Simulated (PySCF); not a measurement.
In(H)2(OEt), SMILES CC[O][InH2] (C2H7InO) (PBE0/def2-SVP optimised geometry):

```
11

In    -1.388     0.772     0.000
H     -2.222    -0.732     0.000
H     -1.908     2.405     0.000
O      0.616     0.772     0.000
C      1.557    -0.251    -0.001
C      1.000    -1.662     0.002
H      2.217    -0.135    -0.886
H      2.222    -0.132     0.879
H      0.375    -1.850    -0.887
H      1.813    -2.405     0.001
H      0.380    -1.848     0.895
```

Computed with PySCF with PBE0/def2-TZVP, def2 effective core potentials past Kr.

Problem. What are the frontier orbital energies and the dipole moment?

Solution. HOMO-2 -8.62 eV, HOMO-1 -7.38 eV, HOMO -7.17 eV, LUMO -1.50 eV, LUMO+1 -0.27 eV; dipole moment 1.51 D.

On the same geometry PySCF 2.14.0 with PBE/def2-TZVP, def2 effective core potentials past Kr gives HOMO-2 -7.39 eV, HOMO-1 -6.00 eV, HOMO -5.82 eV, LUMO -2.18 eV, LUMO+1 -1.17 eV; dipole moment 1.28 D.
